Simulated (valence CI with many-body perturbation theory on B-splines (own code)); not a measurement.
**Forbidden lines of No XX**

Level of theory: configuration interaction combined with many-body perturbation theory (CI+MBPT): five valence electrons over a frozen Dirac-Fock core [Xe] 4f14 5d10, radial functions for each j: 7 s, 7 p, 7 d, 7 f, 4 g, 2 h, with the one-electron correlation potential Σ1 (screened to all orders), the two-electron term Σ2, the three-electron term Σ3, Breit, model QED; selected single and double excitations, second order for the rest, scaled by the run's own slope (own B-spline code, finite nucleus).

No measured spectrum was set against this ion. As an estimate, terms of the open shell hold to a few per cent of their energy, and close levels can change places; configurations with another count of f electrons can be misplaced by thousands of cm⁻¹. Core correlation moves these levels by up to 21000 cm⁻¹, and in measured spectra 5 to 20 % of such shifts remained as error; rates that hang on mixing are uncertain with them. Among the levels kept, up to 570 cm⁻¹ of a level comes from second order outside the variational space, and about a tenth of that is noise between levels of different J, which matters for small intervals. Only levels of the ground parity were solved; by the run's estimate the other parity begins above the list, which can be wrong where configurations are misplaced.

Lines 1 to 50 of 120 in falling wavelength, among levels below 129720 cm⁻¹, chosen from the decays that carry over 1 % of a level's rate. Wavelengths and rates use the calculated energies, so an error of 2000 cm⁻¹ moves a line at 9923 Å by 20 % and its rate by three times that or more. Weak lines are less certain than strong ones. Lines between different terms over intervals too small for the method are left out, as are lines whose strength nearly cancels. Where a level lies close to another of its J and parity, the split of strength between their lines is uncertain.

Levels are named by their leading jj configuration (3d3/2^4 stands for four electrons in 3d with j = 3/2), which in mixed levels can hold well under half, so a name can repeat and another be missing. Letters in brackets count levels of one name in rising energy.

```csv
λ vac (Å),Upper,Lower,Type,A (s⁻¹),Branch %
13280,(5f5/2^2 5f7/2 6s^2) J=7/2 [a],(5f5/2^2 5f7/2 6s^2) J=9/2 [a],M1,5.79e+00,7.0
9923,(5f5/2^2 5f7/2 6s^2) J=9/2 [b],(5f5/2^2 5f7/2 6s^2) J=7/2 [b],M1,1.79e+01,11.5
9710,(5f5/2 5f7/2^2 6s^2) J=1/2,(5f5/2 5f7/2^2 6s^2) J=3/2 [a],M1,1.10e+01,2.7
9516,(5f5/2 5f7/2^2 6s^2) J=15/2,(5f5/2 5f7/2^2 6s^2) J=13/2 [a],M1,7.95e+00,1.9
9270,(5f5/2^2 5f7/2 6s^2) J=15/2,(5f5/2^2 5f7/2 6s^2) J=13/2,M1,2.05e+01,100.0
9224,(5f5/2^2 5f7/2 6s^2) J=3/2 [a],(5f5/2^3 6s^2) J=5/2,M1,3.52e+00,1.6
8691,(5f5/2^2 5f7/2 6s^2) J=5/2 [a],(5f5/2^3 6s^2) J=5/2,M1,8.98e+00,3.5
8363,(5f5/2^2 5f7/2 6s^2) J=9/2 [a],(5f5/2^2 5f7/2 6s^2) J=11/2 [a],M1,1.11e+01,2.9
7991,(5f5/2^3 6s^2) J=5/2,(5f5/2^3 6s^2) J=3/2,M1,5.31e+00,96.6
7758,(5f5/2 5f7/2^2 6s^2) J=11/2 [a],(5f5/2 5f7/2^2 6s^2) J=13/2 [a],M1,4.85e+00,1.1
7371,(5f5/2^2 6s^2 6p1/2) J=7/2,(5f5/2 5f7/2^2 6s^2) J=7/2 [b],M1,5.43e+00,2.7
7236,(5f5/2 5f7/2^2 6s^2) J=7/2 [b],(5f5/2 5f7/2^2 6s^2) J=7/2 [a],M1,2.98e+00,1.1
6825,(5f5/2 5f7/2^2 6s^2) J=13/2 [b],(5f5/2 5f7/2^2 6s^2) J=11/2 [a],M1,6.84e+00,2.3
6574,(5f5/2 5f7/2^2 6s^2) J=11/2 [b],(5f5/2 5f7/2^2 6s^2) J=9/2 [a],M1,4.41e+01,11.2
6543,(5f5/2^2 5f7/2 6s^2) J=13/2,(5f5/2^2 5f7/2 6s^2) J=11/2 [a],M1,1.03e+02,100.0
6508,(5f5/2 5f7/2^2 6s^2) J=3/2 [a],(5f5/2^2 5f7/2 6s^2) J=5/2 [b],M1,2.83e+01,4.0
6350,(5f5/2 5f7/2^2 6s^2) J=3/2 [b],(5f5/2 5f7/2^2 6s^2) J=3/2 [a],M1,1.01e+01,1.2
6169,(5f5/2^2 5f7/2 6s^2) J=3/2 [b],(5f5/2^2 5f7/2 6s^2) J=5/2 [a],M1,1.24e+01,6.5
6136,(5f5/2 5f7/2^2 6s^2) J=11/2 [a],(5f5/2^2 5f7/2 6s^2) J=11/2 [b],M1,1.30e+01,2.9
5973,(5f5/2^2 5f7/2 6s^2) J=5/2 [b],(5f5/2^2 5f7/2 6s^2) J=5/2 [a],M1,1.03e+01,3.1
5925,(5f5/2^2 5f7/2 6s^2) J=3/2 [b],(5f5/2^2 5f7/2 6s^2) J=3/2 [a],M1,5.08e+01,26.7
5855,(5f5/2^2 5f7/2 6s^2) J=9/2 [b],(5f5/2^2 5f7/2 6s^2) J=7/2 [a],M1,6.01e+00,3.8
5774,(5f5/2^2 5f7/2 6s^2) J=1/2,(5f5/2^2 5f7/2 6s^2) J=3/2 [a],M1,2.46e+01,7.1
5568,(5f5/2^2 5f7/2 6s^2) J=11/2 [b],(5f5/2^2 5f7/2 6s^2) J=13/2,M1,1.16e+01,12.7
5337,(5f5/2 5f7/2^2 6s^2) J=9/2 [a],(5f5/2^2 5f7/2 6s^2) J=7/2 [b],M1,5.08e+01,6.8
4893,(5f5/2 5f7/2^2 6s^2) J=7/2 [a],(5f5/2^2 5f7/2 6s^2) J=7/2 [b],M1,2.20e+01,3.3
4883,(5f5/2^2 5f7/2 6s^2) J=7/2 [b],(5f5/2^3 6s^2) J=5/2,M1,2.66e+02,94.1
4810,(5f5/2 5f7/2^2 6s^2) J=17/2,(5f5/2 5f7/2^2 6s^2) J=15/2,M1,6.04e+01,23.2
4742,(5f5/2 5f7/2^2 6s^2) J=15/2,(5f5/2^2 5f7/2 6s^2) J=15/2,M1,1.52e+02,35.7
4698,(5f5/2^2 5f7/2 6s^2) J=11/2 [b],(5f5/2^2 5f7/2 6s^2) J=9/2 [a],M1,3.91e+01,42.6
4680,(5f5/2 5f7/2^2 6s^2) J=13/2 [a],(5f5/2^2 5f7/2 6s^2) J=13/2,M1,7.32e+01,8.7
4676,(5f5/2 5f7/2^2 6s^2) J=9/2 [b],(5f5/2^2 5f7/2 6s^2) J=9/2 [b],M1,9.95e+01,27.9
4533,(5f5/2 5f7/2^2 6s^2) J=5/2 [a],(5f5/2^2 5f7/2 6s^2) J=3/2 [b],M1,5.25e+01,10.3
4282,(5f5/2^2 5f7/2 6s^2) J=3/2 [a],(5f5/2^3 6s^2) J=3/2,M1,2.13e+02,98.4
4189,(5f5/2 5f7/2^2 6s^2) J=11/2 [b],(5f5/2^2 5f7/2 6s^2) J=9/2 [b],M1,4.00e+01,10.1
4163,(5f5/2^2 5f7/2 6s^2) J=5/2 [a],(5f5/2^3 6s^2) J=3/2,M1,2.45e+02,96.4
4135,(5f5/2 5f7/2^2 6s^2) J=7/2 [b],(5f5/2^2 5f7/2 6s^2) J=9/2 [b],M1,1.17e+01,4.2
4063,(5f5/2^2 5f7/2 6s^2) J=9/2 [b],(5f5/2^2 5f7/2 6s^2) J=9/2 [a],M1,9.65e+01,61.7
4059,(5f5/2^2 5f7/2 6s^2) J=11/2 [a],(5f5/2^3 6s^2) J=9/2,M1,5.00e+02,100.0
4047,(5f5/2 5f7/2^2 6s^2) J=9/2 [b],(5f5/2^2 5f7/2 6s^2) J=11/2 [b],M1,4.82e+00,1.4
3942,(5f5/2^2 6s^2 6p1/2) J=9/2,(5f5/2^2 5f7/2 6s^2) J=9/2 [b],M1,4.35e+01,17.2
3885,(5f5/2 5f7/2^2 6s^2) J=9/2 [a],(5f5/2^2 5f7/2 6s^2) J=7/2 [a],M1,1.68e+02,22.5
3883,(5f5/2 5f7/2^2 6s^2) J=1/2,(5f5/2^2 5f7/2 6s^2) J=1/2,M1,3.80e+01,9.2
3817,(5f5/2 5f7/2^2 6s^2) J=1/2,(5f5/2^2 5f7/2 6s^2) J=3/2 [b],M1,2.81e+02,67.9
3775,(5f5/2 5f7/2^2 6s^2) J=7/2 [b],(5f5/2^2 5f7/2 6s^2) J=5/2 [b],M1,2.06e+02,73.1
3677,(5f5/2 5f7/2^2 6s^2) J=11/2 [b],(5f5/2^2 5f7/2 6s^2) J=11/2 [b],M1,2.42e+02,61.1
3644,(5f5/2 5f7/2^2 6s^2) J=7/2 [a],(5f5/2^2 5f7/2 6s^2) J=7/2 [a],M1,1.56e+02,23.2
3631,(5f5/2 5f7/2^2 6s^2) J=13/2 [b],(5f5/2 5f7/2^2 6s^2) J=13/2 [a],M1,3.73e+01,12.5
3608,(5f5/2^2 5f7/2 6s^2) J=3/2 [b],(5f5/2^3 6s^2) J=5/2,M1,1.07e+02,56.2
3540,(5f5/2^2 5f7/2 6s^2) J=5/2 [b],(5f5/2^3 6s^2) J=5/2,M1,1.57e+02,47.0
```

The run behind this took 15 min of wall time on one thread of Intel Xeon at 2.3 GHz. The host was shared with other jobs.
